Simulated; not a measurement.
**Molecular dynamics of Si40H16CF2**

Input file:

```yaml
accuracy: low
crystal:
  lattice:
    - [7.67918, 0.0, 0.0]
    - [0.0, 15.358359, 0.0]
    - [0.0, 0.0, 19.2555]
  atoms:
    - { symbol: H, position: [0.409392, 0.0, 0.0519332] }
    - { symbol: H, position: [0.090608, 0.0, 0.0519332] }
    - { symbol: H, position: [0.909392, 0.0, 0.0519332] }
    - { symbol: H, position: [0.590608, 0.0, 0.0519332] }
    - { symbol: H, position: [0.409392, 0.25, 0.0519332] }
    - { symbol: H, position: [0.090608, 0.25, 0.0519332] }
    - { symbol: H, position: [0.909392, 0.25, 0.0519332] }
    - { symbol: H, position: [0.590608, 0.25, 0.0519332] }
    - { symbol: H, position: [0.409392, 0.5, 0.0519332] }
    - { symbol: H, position: [0.090608, 0.5, 0.0519332] }
    - { symbol: H, position: [0.909392, 0.5, 0.0519332] }
    - { symbol: H, position: [0.590608, 0.5, 0.0519332] }
    - { symbol: H, position: [0.409392, 0.75, 0.0519332] }
    - { symbol: H, position: [0.090608, 0.75, 0.0519332] }
    - { symbol: H, position: [0.909392, 0.75, 0.0519332] }
    - { symbol: H, position: [0.590608, 0.75, 0.0519332] }
    - { symbol: Si, position: [0.25, 0.0, 0.0968814] }
    - { symbol: Si, position: [0.75, 0.0, 0.0968814] }
    - { symbol: Si, position: [0.25, 0.25, 0.0968814] }
    - { symbol: Si, position: [0.75, 0.25, 0.0968814] }
    - { symbol: Si, position: [0.25, 0.5, 0.0968814] }
    - { symbol: Si, position: [0.75, 0.5, 0.0968814] }
    - { symbol: Si, position: [0.25, 0.75, 0.0968814] }
    - { symbol: Si, position: [0.75, 0.75, 0.0968814] }
    - { symbol: Si, position: [0.25, 0.125, 0.1673807] }
    - { symbol: Si, position: [0.75, 0.125, 0.1673807] }
    - { symbol: Si, position: [0.25, 0.375, 0.1673807] }
    - { symbol: Si, position: [0.75, 0.375, 0.1673807] }
    - { symbol: Si, position: [0.25, 0.625, 0.1673807] }
    - { symbol: Si, position: [0.75, 0.625, 0.1673807] }
    - { symbol: Si, position: [0.25, 0.875, 0.1673807] }
    - { symbol: Si, position: [0.75, 0.875, 0.1673807] }
    - { symbol: Si, position: [0.0, 0.125, 0.2378801] }
    - { symbol: Si, position: [0.5, 0.125, 0.2378801] }
    - { symbol: Si, position: [0.0, 0.375, 0.2378801] }
    - { symbol: Si, position: [0.5, 0.375, 0.2378801] }
    - { symbol: Si, position: [0.0, 0.625, 0.2378801] }
    - { symbol: Si, position: [0.5, 0.625, 0.2378801] }
    - { symbol: Si, position: [0.0, 0.875, 0.2378801] }
    - { symbol: Si, position: [0.5, 0.875, 0.2378801] }
    - { symbol: Si, position: [0.0, 0.0, 0.3083794] }
    - { symbol: Si, position: [0.5, 0.0, 0.3083794] }
    - { symbol: Si, position: [0.0, 0.25, 0.3083794] }
    - { symbol: Si, position: [0.5, 0.25, 0.3083794] }
    - { symbol: Si, position: [0.0, 0.5, 0.3083794] }
    - { symbol: Si, position: [0.5, 0.5, 0.3083794] }
    - { symbol: Si, position: [0.0, 0.75, 0.3083794] }
    - { symbol: Si, position: [0.5, 0.75, 0.3083794] }
    - { symbol: Si, position: [0.25, 0.0484534, 0.3768014] }
    - { symbol: Si, position: [0.75, 0.0484534, 0.3768014] }
    - { symbol: Si, position: [0.25, 0.2015466, 0.3581055] }
    - { symbol: Si, position: [0.75, 0.2015466, 0.3581055] }
    - { symbol: Si, position: [0.25, 0.5484534, 0.3768014] }
    - { symbol: Si, position: [0.75, 0.5484534, 0.3768014] }
    - { symbol: Si, position: [0.25, 0.7015466, 0.3581055] }
    - { symbol: Si, position: [0.75, 0.7015466, 0.3581055] }
    - { symbol: C, position: [0.0750043, 0.1609414, 0.5359572] }
    - { symbol: F, position: [0.0536044, 0.0940766, 0.5764651] }
    - { symbol: F, position: [0.0964042, 0.2278063, 0.5764651] }
basis:
  ecutwfc: 420.0
kpoints:
  mp_grid: { grid: [1, 1, 1] }
hamiltonian:
  xc: pbesol
  pseudopotentials: { kind: paw, paw: { folder: soft_1 } }
scf:
  occupations: { method: fermi_dirac, width: 0.002 }
  lower_state_search: "off"
  max_iter: 80
md:
  timestep: 0.5
  n_steps: 200
  ensemble: nve
  initial_velocities: zero
  seed: 373006
  initial_site_velocities:
    - { site: 56, velocity: [0.0, 0.0, -0.012424] }
    - { site: 57, velocity: [0.0, 0.0, -0.012424] }
    - { site: 58, velocity: [0.0, 0.0, -0.012424] }
  constraints:
    - { sites: [0, 1, 2, 3, 4, 5, 6, 7, 8, 9, 10, 11, 12, 13, 14, 15, 16, 17, 18, 19, 20, 21, 22, 23] }
```

Launched with:

```bash
$ dft run input.yaml --threads 4 --pin off --max-ram 10240MiB --backend cpu --events-out ev --progress --plain --runs-dir out
```

It starts from an unrelaxed structure (largest force component 1.36 eV/Å).

Output, in part (step lines):

```
md step     0: t =     0.00 fs  T =    88.4 K  F+E_penalty+E_count = -26928.89569796 eV  E_kin = 0.400009 eV  conserved = -26928.49568930 eV  (21 SCF iters)
md step     1: t =     0.50 fs  T =    88.9 K  F+E_penalty+E_count = -26928.89774878 eV  E_kin = 0.402059 eV  conserved = -26928.49568996 eV  (9 SCF iters)
md step     2: t =     1.00 fs  T =    89.8 K  F+E_penalty+E_count = -26928.90174251 eV  E_kin = 0.406051 eV  conserved = -26928.49569179 eV  (9 SCF iters)
md step     3: t =     1.50 fs  T =    91.1 K  F+E_penalty+E_count = -26928.90765811 eV  E_kin = 0.411964 eV  conserved = -26928.49569453 eV  (9 SCF iters)
md step     4: t =     2.00 fs  T =    92.8 K  F+E_penalty+E_count = -26928.91546035 eV  E_kin = 0.419762 eV  conserved = -26928.49569813 eV  (9 SCF iters)
md step     5: t =     2.50 fs  T =    94.9 K  F+E_penalty+E_count = -26928.92510081 eV  E_kin = 0.429399 eV  conserved = -26928.49570227 eV  (2 SCF iters)
md step     6: t =     3.00 fs  T =    97.4 K  F+E_penalty+E_count = -26928.93651925 eV  E_kin = 0.440813 eV  conserved = -26928.49570663 eV  (2 SCF iters)
md step     7: t =     3.50 fs  T =   100.3 K  F+E_penalty+E_count = -26928.94964539 eV  E_kin = 0.453934 eV  conserved = -26928.49571145 eV  (3 SCF iters)
[... lines left out ...]
```

The steps, from the saved trajectory:

| time (fs) | T (K) | potential energy less start (eV) | conserved less start (meV/atom) |
| --- | --- | --- | --- |
| 0 | 88 | 0.000 | 0.00 |
| 3 | 97 | -0.041 | 0.00 |
| 6 | 120 | -0.142 | 0.00 |
| 9 | 152 | -0.286 | 0.00 |
| 12 | 189 | -0.455 | 0.00 |
| 15 | 228 | -0.632 | 0.00 |
| 18 | 265 | -0.800 | 0.00 |
| 21 | 296 | -0.941 | 0.00 |
| 24 | 320 | -1.049 | 0.00 |
| 27 | 337 | -1.126 | 0.00 |
| 30 | 350 | -1.184 | 0.00 |
| 33 | 360 | -1.230 | 0.00 |
| 36 | 368 | -1.266 | 0.00 |
| 39 | 373 | -1.290 | 0.00 |
| 42 | 375 | -1.295 | 0.00 |
| 45 | 373 | -1.288 | 0.00 |
| 48 | 369 | -1.271 | 0.00 |
| 51 | 364 | -1.248 | 0.00 |
| 54 | 359 | -1.225 | 0.00 |
| 57 | 357 | -1.216 | 0.00 |
| 60 | 362 | -1.236 | 0.00 |
| 63 | 374 | -1.290 | 0.00 |
| 66 | 392 | -1.373 | 0.00 |
| 69 | 414 | -1.472 | 0.00 |
| 72 | 437 | -1.579 | 0.00 |
| 75 | 460 | -1.681 | 0.00 |
| 78 | 479 | -1.768 | 0.00 |
| 81 | 491 | -1.823 | 0.00 |
| 84 | 495 | -1.841 | 0.00 |
| 87 | 492 | -1.826 | 0.00 |
| 90 | 486 | -1.799 | 0.00 |
| 93 | 482 | -1.780 | 0.00 |
| 96 | 483 | -1.787 | 0.00 |
| 99 | 493 | -1.831 | 0.00 |

All steps were run. The conserved energy stayed within 0.0038 meV per atom of its start (net change -0.0015 meV per atom), so the integration is sound. A run of 0.1 ps of so small a system gives no equilibrium averages. The smearing is very narrow for this mesh. Limits of this set-up: coarse k mesh, slab without dipole correction, no dispersion correction for a molecule that may bind weakly, PAW files made for another functional, a typed lattice constant that wasn't relaxed here, low accuracy level.

Mean squared displacements from the first frame to the last: H 0.00 Å², Si 0.08 Å², C 1.87 Å², F 2.05 Å².

Last frame:

```xyz
59
Lattice="7.6792 0.0000 0.0000 0.0000 15.3584 0.0000 0.0000 0.0000 19.2555" Properties=species:S:1:pos:R:3
H 3.144 0.000 1.000
H 0.696 0.000 1.000
H 6.983 0.000 1.000
H 4.535 0.000 1.000
H 3.144 3.840 1.000
H 0.696 3.840 1.000
H 6.983 3.840 1.000
H 4.535 3.840 1.000
H 3.144 7.679 1.000
H 0.696 7.679 1.000
H 6.983 7.679 1.000
H 4.535 7.679 1.000
H 3.144 11.519 1.000
H 0.696 11.519 1.000
H 6.983 11.519 1.000
H 4.535 11.519 1.000
Si 1.920 0.000 1.865
Si 5.759 0.000 1.865
Si 1.920 3.840 1.865
Si 5.759 3.840 1.865
Si 1.920 7.679 1.865
Si 5.759 7.679 1.865
Si 1.920 11.519 1.865
Si 5.759 11.519 1.865
Si 1.917 1.952 3.145
Si 5.754 1.938 3.135
Si 1.923 5.763 3.326
Si 5.756 5.753 3.324
Si 1.920 9.631 3.120
Si 5.759 9.635 3.132
Si 1.917 13.444 3.303
Si 5.768 13.459 3.314
Si -0.011 1.977 4.353
Si 3.840 1.989 4.368
Si 0.003 5.683 4.610
Si 3.837 5.669 4.628
Si 0.008 9.688 4.341
Si 3.831 9.686 4.341
Si 0.008 13.404 4.594
Si 3.836 13.384 4.572
Si 0.020 0.096 5.758
Si 3.846 0.080 5.731
Si 0.023 3.864 5.844
Si 3.811 3.859 5.898
Si -0.018 7.792 5.738
Si 3.858 7.791 5.736
Si -0.002 11.573 5.857
Si 3.842 11.570 5.857
Si 1.941 0.668 6.887
Si 5.763 0.689 6.744
Si 1.904 2.881 6.409
Si 5.767 2.925 6.407
Si 1.921 8.293 6.939
Si 5.759 8.297 7.014
Si 1.920 10.439 6.164
Si 5.760 10.413 6.128
C 0.213 2.596 9.008
F 0.480 1.456 9.629
F 0.849 3.526 9.714
```

Run time: 15 min on 4 threads of Arm Neoverse V2, on a shared host, peak memory 1.8 GiB.
